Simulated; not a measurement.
Results of a calculation; reference values are marked as such.
All-electron atom: the praseodymium ion Pr56+ in [He] 3s1 (not the ground configuration). Code: a radial shooting solver on a logarithmic mesh with Libxc functionals. Model: scalar-relativistic Kohn-Sham, exchange-only B88, spin-polarised, spherical densities, point nucleus; open shells are filled with parallel spins first (spin-orbit coupling, left out, can overturn this in heavy ions).

Unscreened Slater integrals over Kohn-Sham orbitals (eV). They are taken over the spin-up orbitals. Empty in this configuration: 2s.

integral,value
"F0(3s,3s)",109.51
"F0(3s,1s)",165.55
"G0(3s,1s)",9.5507
"F0(3s,2s)",139.42
"G0(3s,2s)",12.511
"F0(1s,1s)",1073.4
"F0(1s,2s)",356.84
"G0(1s,2s)",37.500
"F0(2s,2s)",253.35

The calculation behind this took 0.05 s of wall time on one thread (processor not recorded).
